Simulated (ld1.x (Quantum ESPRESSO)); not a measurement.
# How hard is this Np (Z = 93) PAW potential?

Np, PAW, made with ld1.x (Quantum ESPRESSO) 7.5 (PBEsol, scalar-relativistic). Core [Xe] 4f14 5d10, reference 5f4 6s2 6p6 6d1 7s1 7p0 (charge +1). Waves: 6s (bound): rcut 1.90, rcutus 2.55 bohr; 7s (bound): rcut 1.90, rcutus 2.55 bohr; 6p (bound): rcut 2.60, rcutus 2.90 bohr; 7p (bound, empty): rcut 2.60, rcutus 2.90 bohr; 6d (bound): rcut 3.60, rcutus 3.80 bohr; 6d channel at 0.15 Ry: rcut 3.60, rcutus 3.80 bohr; 5f (bound): rcut 1.05, rcutus 1.25 bohr; 5f channel at -0.4 Ry: rcut 1.05, rcutus 1.25 bohr. Local part: all-electron potential smoothed inside 3.35 bohr (lloc = -2). Core correction: Bessel-smoothed model core, default radius (core density twice the valence density). Augmentation charge: BESSEL, radius 1.15 bohr.

The pseudo-atom Hamiltonian at the reference potential is diagonalised in spherical Bessel functions j_l(qr) that vanish at 20 bohr, with q² up to the cutoff. All-electron valence levels (Ry): 6s -4.1313, 7s -0.6966, 6p -2.2199, 7p -0.3924, 6d -0.5828, 5f -0.7683.

**Question.** How do the lowest levels (Ry) of each channel move with the cutoff, and are there ghosts?

**Answer.**

```csv
cutoff (Ry),s #1,s #2,s #3,p #1,p #2,p #3,d #1,f #1,f #2,Σ f·Δε (mRy)
8,-4.1297,-0.6617,-0.1999,-2.2166,-0.3624,-0.1174,-0.5826,-0.0844,0.0043,2794.2
12,-4.1309,-0.6922,-0.2072,-2.2195,-0.3831,-0.1241,-0.5827,-0.0860,0.0013,2737.3
21,-4.1313,-0.6965,-0.2082,-2.2199,-0.3921,-0.1271,-0.5828,-0.0891,-0.0046,2717.8
30,-4.1313,-0.6966,-0.2082,-2.2199,-0.3923,-0.1272,-0.5828,-0.1010,-0.0235,2669.9
40,-4.1313,-0.6966,-0.2082,-2.2199,-0.3924,-0.1272,-0.5828,-0.2307,-0.0656,2150.8
50,-4.1313,-0.6966,-0.2082,-2.2199,-0.3924,-0.1272,-0.5828,-0.5212,-0.0748,988.7
70,-4.1313,-0.6966,-0.2082,-2.2199,-0.3924,-0.1272,-0.5828,-0.7430,-0.0770,101.6
90,-4.1313,-0.6966,-0.2082,-2.2199,-0.3924,-0.1272,-0.5828,-0.7667,-0.0771,6.8
110,-4.1314,-0.6966,-0.2082,-2.2199,-0.3924,-0.1272,-0.5828,-0.7672,-0.0771,4.8
160,-4.1314,-0.6966,-0.2082,-2.2199,-0.3924,-0.1272,-0.5828,-0.7682,-0.0771,0.6
200,-4.1314,-0.6966,-0.2082,-2.2199,-0.3924,-0.1272,-0.5828,-0.7683,-0.0771,0.3
400,-4.1314,-0.6966,-0.2082,-2.2199,-0.3924,-0.1272,-0.5828,-0.7684,-0.0771,0.0
```

Result: no extra level below or beside the all-electron valence levels (s, p, d, f tested); 10 mRy is reached at 90 Ry and 1 mRy at 160 Ry.

Test run stopped at test 1 of 7 (negative rho).

Run time: the calculation behind this took 1.4 s on one thread (processor not recorded).
